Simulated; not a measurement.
Values are calculated unless marked as measured or tabulated.
Am XLI, 55 electrons, occupied as [Xe] 6s1 (not the ground configuration). Level of theory: scalar-relativistic Kohn-Sham, BLYP, spin-polarised, spherical densities, finite nucleus; open shells are filled with parallel spins first (spin-orbit coupling, left out, can overturn this in heavy ions); Fermi nuclear charge, rms radius 5.9048 fm (a radial shooting solver on a logarithmic mesh with Libxc functionals).

Unscreened Slater integrals over Kohn-Sham orbitals (cm^-1). They are taken over the spin-up orbitals. Empty in this configuration: 5d.

integral    value
F0(6s,6s)  234570
F0(6s,5p)  270200
G1(6s,5p)   28957
F0(6s,5s)  274570
G0(6s,5s)   20272
F0(6s,4d)  302570
G2(6s,4d)   17007
F0(6s,5d)  267450
G2(6s,5d)   36978
F0(5p,5p)  352460
F2(5p,5p)  187390
F0(5p,5s)  363480
G1(5p,5s)  241780
F0(5p,4d)  424500
F2(5p,4d)  151540
G1(5p,4d)   42042
G3(5p,4d)   43398
F0(5p,5d)  345170
F2(5p,5d)  181100
G1(5p,5d)  230060
G3(5p,5d)  147230
F0(5s,5s)  376310
F0(5s,4d)  446130
G2(5s,4d)   52299
F0(5s,5d)  355280
G2(5s,5d)  175090
F0(4d,4d)  638170
F2(4d,4d)  324410
F4(4d,4d)  220730
F0(4d,5d)  413180
F2(4d,5d)  141950
F4(4d,5d)   75337
G0(4d,5d)   35050
G2(4d,5d)   43895
G4(4d,5d)   38225
F0(5d,5d)  338700
F2(5d,5d)  176780
F4(5d,5d)  122950

Run time: the run behind this took 0.26 s on one thread (processor not recorded).
